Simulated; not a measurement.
**Nudged elastic band run: Ge₂H₈S**

input.yaml

```yaml
crystal:
  periodic: [false, false, false]
  atoms:
    - { symbol: Ge, position_ang: [-0.066283, -0.44885, -0.258485] }
    - { symbol: H, position_ang: [-0.064696, -0.819227, 1.232277] }
    - { symbol: Ge, position_ang: [2.229556, -0.389349, -1.13239] }
    - { symbol: H, position_ang: [2.727413, -1.821367, -1.385132] }
    - { symbol: H, position_ang: [2.277985, 0.38184, -2.459429] }
    - { symbol: H, position_ang: [3.182469, 0.283839, -0.135937] }
    - { symbol: H, position_ang: [-0.76276, 0.90474, -0.436818] }
    - { symbol: H, position_ang: [-0.874588, -1.514337, -1.017065] }
    - { symbol: S, position_ang: [1.472687, 2.909948, 1.843218] }
    - { symbol: H, position_ang: [2.567981, 2.413223, 2.421649] }
    - { symbol: H, position_ang: [0.657939, 2.512239, 2.823311] }
basis:
  gaussian: { orbitals: def2-SVP }
hamiltonian:
  xc: hf
neb:
  order_check: false
  images: 5
  f_tol: 0.05
  max_iterations: 60
  final_atoms:
    - { symbol: Ge, position_ang: [0.19888125, 0.70278314, -0.67376189] }
    - { symbol: H, position_ang: [1.18140893, -0.16868434, 3.8210283] }
    - { symbol: Ge, position_ang: [2.34398494, -0.35107905, -1.24887944] }
    - { symbol: H, position_ang: [2.11617944, -1.73502768, -1.87315061] }
    - { symbol: H, position_ang: [3.10469805, 0.53328002, -2.24298096] }
    - { symbol: H, position_ang: [3.18422212, -0.51220547, 0.02532534] }
    - { symbol: H, position_ang: [-0.60166254, 1.08855425, -1.92099865] }
    - { symbol: H, position_ang: [-0.65762819, -0.21120878, 0.21264222] }
    - { symbol: S, position_ang: [0.5640434, 2.66040666, 0.37780321] }
    - { symbol: H, position_ang: [1.34143569, 2.16915081, 1.34700026] }
    - { symbol: H, position_ang: [0.57213991, 0.23672945, 3.67117123] }
  initial_path:
    images:
      - { positions_ang: [[-0.066283, -0.44885, -0.258485], [-0.064696, -0.819227, 1.232277], [2.229556, -0.389349, -1.13239], [2.727413, -1.821367, -1.385132], [2.277985, 0.38184, -2.459429], [3.182469, 0.283839, -0.135937], [-0.76276, 0.90474, -0.436818], [-0.874588, -1.514337, -1.017065], [1.472687, 2.909948, 1.843218], [2.567981, 2.413223, 2.421649], [0.657939, 2.512239, 2.823311]] }
      - { positions_ang: [[-0.04508822, -0.29750361, -0.16925104], [-0.0416358, -0.53701801, 1.45787583], [2.23884709, -0.26514367, -1.02103752], [2.72967016, -1.70841188, -1.24409222], [2.293337, 0.48909578, -2.36265552], [3.18020458, 0.42739893, -0.01931666], [-0.75105974, 1.02579548, -0.4642264], [-0.83026153, -1.43005187, -0.84118331], [1.43136902, 2.61456097, 1.49036831], [2.52070936, 2.13950719, 2.13689976], [0.62161108, 1.95446969, 2.53181777]] }
      - { positions_ang: [[-0.02389343, -0.14615722, -0.08001708], [-0.01857561, -0.25480902, 1.68347465], [2.24813818, -0.14093833, -0.90968503], [2.73192733, -1.59545677, -1.10305245], [2.30868901, 0.59635156, -2.26588203], [3.17794016, 0.57095887, 0.09730368], [-0.73935947, 1.14685097, -0.4916348], [-0.78593507, -1.34576675, -0.66530163], [1.39005104, 2.31917393, 1.13751862], [2.47343772, 1.86579138, 1.85215051], [0.58528316, 1.39670038, 2.24032454]] }
      - { positions_ang: [[-0.00269865, 0.00518916, 0.00921689], [0.00448459, 0.02739996, 1.90907348], [2.25742927, -0.016733, -0.79833255], [2.73418449, -1.48250165, -0.96201267], [2.32404101, 0.70360735, -2.16910855], [3.17567574, 0.7145188, 0.21392402], [-0.72765921, 1.26790645, -0.51904319], [-0.7416086, -1.26148162, -0.48941994], [1.34873305, 2.0237869, 0.78466893], [2.42616608, 1.59207556, 1.56740127], [0.54895524, 0.83893108, 1.94883132]] }
      - { positions_ang: [[0.06449465, 0.23772049, -0.2184427], [0.3967927, -0.03796147, 2.54639175], [2.28628116, -0.12818168, -0.94851485], [2.52818281, -1.56667699, -1.26572532], [2.58426003, 0.64683157, -2.19373269], [3.17852453, 0.30561071, 0.1510578], [-0.68566032, 1.20812239, -0.98636168], [-0.71361513, -0.91139067, -0.25539922], [1.08716984, 2.23599349, 0.64904702], [2.06458928, 1.78443398, 1.49393426], [0.55668346, 0.6381972, 2.52294462]] }
      - { positions_ang: [[0.13168795, 0.47025181, -0.4461023], [0.78910082, -0.10332291, 3.18371003], [2.31513305, -0.23963037, -1.09869714], [2.32218112, -1.65085233, -1.56943796], [2.84447904, 0.59005579, -2.21835683], [3.18137333, -0.10329738, 0.08819157], [-0.64366143, 1.14833832, -1.45368017], [-0.68562166, -0.56129972, -0.0213785], [0.82560662, 2.44820007, 0.51342511], [1.70301249, 1.97679239, 1.42046726], [0.56441168, 0.43746333, 3.09705792]] }
      - { positions_ang: [[0.19888125, 0.70278314, -0.67376189], [1.18140893, -0.16868434, 3.8210283], [2.34398494, -0.35107905, -1.24887944], [2.11617944, -1.73502768, -1.87315061], [3.10469805, 0.53328002, -2.24298096], [3.18422212, -0.51220547, 0.02532534], [-0.60166254, 1.08855425, -1.92099865], [-0.65762819, -0.21120878, 0.21264222], [0.5640434, 2.66040666, 0.37780321], [1.34143569, 2.16915081, 1.34700026], [0.57213991, 0.23672945, 3.67117123]] }
```

Command:

```bash
$ dft run input.yaml --threads 2 --pin off --max-ram 3072MiB --backend cpu --events-out ev --progress --plain --runs-dir out
```

Output, in part (warnings, iteration lines, the closing report on the highest movable image, with atoms numbered from 0):

```
NEB end point (image 0): max|allowed force component| = 2.131e-2 eV/Å (the criterion of neb.relax_end_points is 1.000e-2)
NEB end point (image 6): max|allowed force component| = 2.344e-2 eV/Å (the criterion of neb.relax_end_points is 1.000e-2)
NEB iter   1: max|band force component| = 9.515e0 eV/Å  barrier→ = 5.5940 eV  barrier← = 5.5422 eV  Δτ_max = 0.1995 Å  (205 SCF iters)
NEB iter   2: max|band force component| = 2.174e0 eV/Å  barrier→ = 4.4750 eV  barrier← = 4.4233 eV  Δτ_max = 0.2000 Å  (158 SCF iters)
NEB iter   3: max|band force component| = 2.215e0 eV/Å  barrier→ = 3.4142 eV  barrier← = 3.3625 eV  Δτ_max = 0.2000 Å  (152 SCF iters)
NEB iter   4: max|band force component| = 5.089e0 eV/Å  barrier→ = 2.8316 eV  barrier← = 2.7798 eV  Δτ_max = 0.1017 Å  (138 SCF iters)
NEB iter   5: max|band force component| = 8.099e-1 eV/Å  barrier→ = 2.3051 eV  barrier← = 2.2534 eV  Δτ_max = 0.2000 Å  (127 SCF iters)
NEB iter   6: max|band force component| = 1.395e0 eV/Å  barrier→ = 1.8552 eV  barrier← = 1.8035 eV  Δτ_max = 0.1009 Å  (140 SCF iters)
NEB iter   7: max|band force component| = 1.417e0 eV/Å  barrier→ = 1.6509 eV  barrier← = 1.5992 eV  Δτ_max = 0.0500 Å  (133 SCF iters)
NEB iter   8: max|band force component| = 1.106e0 eV/Å  barrier→ = 1.4718 eV  barrier← = 1.4201 eV  Δτ_max = 0.0508 Å  (128 SCF iters)
NEB iter   9: max|band force component| = 1.893e0 eV/Å  barrier→ = 1.4428 eV  barrier← = 1.3911 eV  CI = image 2  Δτ_max = 0.1014 Å  (127 SCF iters)
NEB iter  10: max|band force component| = 1.581e0 eV/Å  barrier→ = 1.5822 eV  barrier← = 1.5304 eV  CI = image 2  Δτ_max = 0.2000 Å  (127 SCF iters)
NEB iter  11: max|band force component| = 1.681e0 eV/Å  barrier→ = 1.7376 eV  barrier← = 1.6859 eV  CI = image 2  Δτ_max = 0.1963 Å  (135 SCF iters)
NEB iter  12: max|band force component| = 2.605e0 eV/Å  barrier→ = 1.8255 eV  barrier← = 1.7738 eV  CI = image 2  Δτ_max = 0.2000 Å  (132 SCF iters)
NEB iter  13: max|band force component| = 3.049e0 eV/Å  barrier→ = 2.9144 eV  barrier← = 2.8627 eV  CI = image 2  Δτ_max = 0.1984 Å  (132 SCF iters)
NEB iter  14: max|band force component| = 2.038e0 eV/Å  barrier→ = 3.2660 eV  barrier← = 3.2143 eV  CI = image 2  Δτ_max = 0.2000 Å  (142 SCF iters)
NEB iter  15: max|band force component| = 4.130e-1 eV/Å  barrier→ = 3.1867 eV  barrier← = 3.1350 eV  CI = image 2  Δτ_max = 0.1095 Å  (129 SCF iters)
NEB iter  16: max|band force component| = 2.253e-1 eV/Å  barrier→ = 3.1417 eV  barrier← = 3.0899 eV  CI = image 2  Δτ_max = 0.0975 Å  (131 SCF iters)
NEB iter  17: max|band force component| = 2.036e-1 eV/Å  barrier→ = 3.1265 eV  barrier← = 3.0747 eV  CI = image 2  Δτ_max = 0.1163 Å  (129 SCF iters)
NEB iter  18: max|band force component| = 1.597e-1 eV/Å  barrier→ = 3.1160 eV  barrier← = 3.0642 eV  CI = image 2  Δτ_max = 0.1122 Å  (129 SCF iters)
NEB iter  19: max|band force component| = 1.647e-1 eV/Å  barrier→ = 3.1037 eV  barrier← = 3.0520 eV  CI = image 2  Δτ_max = 0.0559 Å  (126 SCF iters)
NEB iter  20: max|band force component| = 1.557e-1 eV/Å  barrier→ = 3.0961 eV  barrier← = 3.0444 eV  CI = image 2  Δτ_max = 0.0559 Å  (126 SCF iters)
NEB iter  21: max|band force component| = 1.501e-1 eV/Å  barrier→ = 3.0900 eV  barrier← = 3.0382 eV  CI = image 2  Δτ_max = 0.0558 Å  (126 SCF iters)
NEB iter  22: max|band force component| = 1.161e-1 eV/Å  barrier→ = 3.0854 eV  barrier← = 3.0336 eV  CI = image 2  Δτ_max = 0.0558 Å  (126 SCF iters)
NEB iter  23: max|band force component| = 1.111e-1 eV/Å  barrier→ = 3.0835 eV  barrier← = 3.0317 eV  CI = image 2  Δτ_max = 0.0558 Å  (125 SCF iters)
NEB iter  24: max|band force component| = 1.046e-1 eV/Å  barrier→ = 3.0827 eV  barrier← = 3.0310 eV  CI = image 2  Δτ_max = 0.0559 Å  (126 SCF iters)
NEB iter  25: max|band force component| = 9.650e-2 eV/Å  barrier→ = 3.0823 eV  barrier← = 3.0305 eV  CI = image 2  Δτ_max = 0.0559 Å  (127 SCF iters)
NEB iter  26: max|band force component| = 3.387e-2 eV/Å  barrier→ = 3.0822 eV  barrier← = 3.0304 eV  CI = image 2  Δτ_max = 0.0589 Å  (125 SCF iters)
NEB iter  27: max|band force component| = 1.424e-1 eV/Å  barrier→ = 3.0870 eV  barrier← = 3.0352 eV  CI = image 2  Δτ_max = 0.0293 Å  (26 SCF iters)
NEB iter  28: max|band force component| = 6.740e-2 eV/Å  barrier→ = 3.0831 eV  barrier← = 3.0314 eV  CI = image 2  Δτ_max = 0.0487 Å  (126 SCF iters)
NEB iter  29: max|band force component| = 3.083e-2 eV/Å  barrier→ = 3.0820 eV  barrier← = 3.0303 eV  CI = image 2  Δτ_max = 0.0000 Å  (271 SCF iters)
Total energy: -123870.18271011 eV, -4552.1452523709 hartree
Atom 0 at     0.160369     0.042178    -0.005510 Å, force     0.004380    -0.002104     0.004594 eV/Å
Atom 1 at    -0.100993     0.120085     1.828030 Å, force    -0.007261    -0.027750    -0.019167 eV/Å
Atom 2 at     2.406485    -0.156114    -0.967322 Å, force     0.002431    -0.004877     0.003104 eV/Å
Atom 3 at     2.461997    -1.449978    -1.797027 Å, force     0.001221     0.000277     0.001659 eV/Å
Atom 4 at     2.659789     1.059990    -1.849860 Å, force    -0.001951     0.001828    -0.002924 eV/Å
Atom 5 at     3.407276    -0.248994     0.183032 Å, force    -0.000893     0.000719     0.001125 eV/Å
Atom 6 at    -0.910224     0.950549    -0.585166 Å, force    -0.003308     0.004882     0.003754 eV/Å
Atom 7 at    -0.481582    -1.351655     0.223854 Å, force    -0.006726    -0.003479     0.008785 eV/Å
Atom 8 at     1.156106     2.483915     1.117523 Å, force     0.008809     0.008716     0.010598 eV/Å
Atom 9 at     2.338403     2.061743     1.584248 Å, force    -0.007218     0.002995    -0.004319 eV/Å
Atom 10 at     0.250078     0.900979     1.763398 Å, force     0.010514     0.018792    -0.007210 eV/Å
Dipole moment:    -0.074203    -0.886183    -0.286334 e Å
```

It converged. The band force fell under the threshold earlier too, but the program's further tests of the path sent the band on. A structure lower than the last end lies on the path between it and the top, so the climb from that side starts below the end, which may itself be a saddle point or a shallow side well. Neighbouring images differ by up to 3.0 eV, so the band resolves the path poorly. A vibrational analysis at the climbing image gives one clearly imaginary mode, 1161i cm⁻¹: a first-order saddle point. The orbitals stay closed-shell, which can raise the energy where a bond breaks towards radicals; this wasn't checked here.

Final band (atoms are numbered from 1 in the order of the input):

```csv
image,path coordinate (Å),energy (eV),Ge1–H2 (Å),S9–H11 (Å),Ge1–S9 (Å)
0,0.00,0.00,1.54,1.34,4.25
1,1.88,0.03,1.54,1.33,3.88
2,3.76,3.08,1.85,1.93,2.87
3,5.37,0.58,2.87,2.50,2.30
4,6.97,0.05,4.08,3.31,2.25
5,8.58,0.05,5.24,3.73,2.25
6,10.19,0.05,4.68,4.09,2.25
```

Time of the run: 6.6 min on 2 threads of Arm Neoverse V1, with other jobs on the host, peak memory 0.34 GiB.
